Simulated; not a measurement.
Species: C10H8N2, SMILES `c1cncc(-c2cccnc2)c1` (C–C–C–C torsion 37°) (charge 0, multiplicity 1).

Problem. Give a relaxed geometry from B3LYP-D3(BJ)/def2-SVP.

Solution. Several could match; the one computed here: the end point of this relaxation, one of several conformers (outside a Z-matrix the atoms follow the SMILES, hydrogens last).
Cartesian coordinates (Å) in one orientation:
```xyz
20

C     -2.993    -0.725     0.048
C     -3.395     0.235    -0.885
N     -2.538     1.048    -1.508
C     -1.243     0.933    -1.219
C     -0.719     0.014    -0.289
C      0.733    -0.052    -0.013
C      1.536     1.099     0.026
C      2.899     0.972     0.287
C      3.422    -0.306     0.510
N      2.676    -1.413     0.473
C      1.376    -1.284     0.215
C     -1.637    -0.833     0.351
H     -3.731    -1.366     0.535
H     -4.455     0.353    -1.138
H     -0.562     1.595    -1.767
H      1.091     2.085    -0.125
H      3.547     1.849     0.331
H      4.488    -0.438     0.729
H      0.797    -2.213     0.164
H     -1.292    -1.553     1.097
```
